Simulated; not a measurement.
Reaction (substitution at a C–O bond): `CC[O][AlH][I]` + `[NH2][SnH3]` → `CC[NH][SnH3]` + `[OH][AlH][I]`

Isolated molecules relaxed with PBE0-D4/def2-TZVP; ΔE leaves out vibrations. CBS: MP2 limit from def2 TZ/QZ plus the TZ coupled-cluster correction, frozen cores. Functionals use def2-TZVPP. Elements past krypton have def2 core potentials. For I, Sn outer-core shells are correlated without core-valence functions, which leaves a few kJ/mol of doubt a bond. Each species was taken in one conformer, which may not be the lowest.

`CC[O][AlH][I]`:

```xyz
11

C    -0.248    1.298   -0.925
C    -0.752   -0.040   -0.436
O    -0.366   -0.269    0.896
Al    0.788   -1.203    1.670
I     2.246   -2.646    0.286
H    -0.597    1.489   -1.943
H    -0.607    2.102   -0.279
H     0.845    1.322   -0.930
H    -0.380   -0.841   -1.089
H    -1.846   -0.067   -0.479
H     0.915   -1.145    3.230
```

`[NH2][SnH3]`:

```xyz
7

N    -0.181    1.077    0.677
Sn    0.176   -0.520   -0.529
H    -1.162    1.189    0.902
H     0.322    1.030    1.554
H    -0.723   -0.242   -1.949
H     1.855   -0.516   -0.822
H    -0.287   -2.019    0.168
```

`CC[NH][SnH3]`:

Cartesian coordinates in Å:
```
C 1.434 0.046 1.502
C 0.318 -0.448 0.602
N 0.028 0.513 -0.449
Sn -1.617 0.223 -1.598
H 1.633 -0.664 2.310
H 1.173 1.012 1.939
H 2.362 0.172 0.936
H 0.582 -1.449 0.221
H -0.591 -0.582 1.200
H 0.858 0.699 -1.000
H -1.598 1.445 -2.786
H -2.951 0.363 -0.545
H -1.632 -1.330 -2.332
```

`[OH][AlH][I]`:

Z-matrix (Å, degrees):
```
Al
O 1 1.685
I 1 2.473 2 119.5
H 1 1.566 2 119.0 3 180.0
H 2 0.956 1 123.8 3 -0.0
```

| species | PBE0 energy (Eh) |
| --- | --- |
| `CC[O][AlH][I]` | -695.08008 |
| `[NH2][SnH3]` | -271.99708 |
| `CC[NH][SnH3]` | -350.54195 |
| `[OH][AlH][I]` | -616.53819 |

Question: Work out ΔE.

Answer: ΔE = (-350.54195) + (-616.53819) − (-695.08008) − (-271.99708) = -0.00298 Eh = -1.9 kcal/mol. CCSD(T)/CBS gives -2.8 kcal/mol.

Largest T1 diagnostic among the species: 0.013.

In def2-TZVPP, CCSD(T) changes the Hartree–Fock value by −2.2 kcal/mol (the triples alone add −0.2 kcal/mol) and MP2 changes it by −3.2 kcal/mol.

Wall-clock times of runs on species here (5 to 13 atoms): PBE0-D4/def2-TZVPP single point (4 runs), 1.6 to 4.5 s each; PBE0-D4/def2-TZVP relaxation (4 runs), 11 to 98 s each; PBE0-D4/def2-TZVP vibrational analysis (3 runs), 38 s to 3.5 min each; CCSD(T)/def2-TZVPP single point (4 runs), 17 s to 7.2 min each. They ran on 2 to 4 threads of various Arm Neoverse and Intel Xeon processors (where recorded). Some hosts were shared with other jobs. The program was a development build.
